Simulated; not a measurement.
Reactions of `C[Si](C)(C)[O][In]([Cl])[Cl]`.

Isolated molecules relaxed with PBE0-D4/def2-TZVP; ΔE leaves out vibrations. CCSD(T)/CBS is the MP2 limit (def2-TZVPP, def2-QZVPP) plus CCSD(T) − MP2 in def2-TZVPP, frozen cores. This one scheme is used for every species. Functionals use def2-TZVPP. Elements past krypton have def2 core potentials. For Br, Ga, I, In outer-core shells are correlated without core-valence functions, which leaves a few kJ/mol of doubt a bond. Scalar relativity is left out up to krypton. One conformer a species, not always the lowest.

```csv
reaction,CCSD(T)/def2-SVP (kJ/mol),B2PLYP (kJ/mol),HF/CBS(def2) (kJ/mol)
`C[Si](C)(C)[O][In]([Cl])[Cl]` + `C[N](C)[Ga]([Cl])[Cl]` → `C[N](C)[In]([Cl])[Cl]` + `C[Si](C)(C)[O][Ga]([Cl])[Cl]`,4,3,0
`C[Si](C)(C)[O][In]([Cl])[Cl]` + silanol → `[SiH3][O][In]([Cl])[Cl]` + trimethylsilanol,7,2,-5
`C[Si](C)(C)[O][In]([Cl])[Cl]` + `FBS` → `[SH][In]([Cl])[Cl]` + `C[Si](C)(C)OBF`,-126,-131,-149
`C[Si](C)(C)[O][In]([Cl])[Cl]` + `[CH3][Zn][Br]` → `[Cl][In]([Cl])[Br]` + `[CH3][Zn][O][Si](C)(C)C`,2,1,5
`C[Si](C)(C)[O][In]([Cl])[Cl]` + `C[CH2][Zn][CH3]` → `C[CH2][In]([Cl])[Cl]` + `[CH3][Zn][O][Si](C)(C)C`,-49,-61,-69
`C[Si](C)(C)[O][In]([Cl])[Cl]` → `C[O][In]([Cl])[Cl]` + `C[Si]C`,427,444,440
`C[Si](C)(C)[O][In]([Cl])[Cl]` + `OBF` → `C[Si](C)(C)OBF` + `[OH][In]([Cl])[Cl]`,26,9,7
`C[Si](C)(C)[O][In]([Cl])[Cl]` + H₂ → trimethylsilane + `[OH][In]([Cl])[Cl]`,98,94,88
`C[Si](C)(C)[O][In]([Cl])[Cl]` + `[CH3][Zn][N]([SiH3])[SiH3]` → `[SiH3][N]([SiH3])[In]([Cl])[Cl]` + `[CH3][Zn][O][Si](C)(C)C`,-3,-7,-8
`C[Si](C)(C)[O][In]([Cl])[Cl]` + HI → `[Cl][In]([Cl])[I]` + trimethylsilanol,-86,-101,-116
```

Task: Give the CCSD(T)/CBS values in the same order. (Best estimate.)

Result: the program gave: 8, 7, -123, 10, -57, 462, 15, 107, -9, -97 kJ/mol.

Largest T1 diagnostic: 0.015, for `C[O][In]([Cl])[Cl]`.

Wall times of runs on species here (2 to 17 atoms): CCSD(T)/def2-SVP single point (21 runs), 0.1 to 26 s each on 2 to 4 threads, plus one NVIDIA H100 GPU for 6 of the runs; PBE0-D4/def2-TZVP vibrational analysis (21 runs), 0.15 s to 4.1 min each on 2 to 4 threads, plus one NVIDIA H100 GPU for 6 of the runs. They ran on various AMD EPYC and Arm Neoverse processors (where recorded). Some hosts and some GPUs were shared with other jobs. The program was a development build.
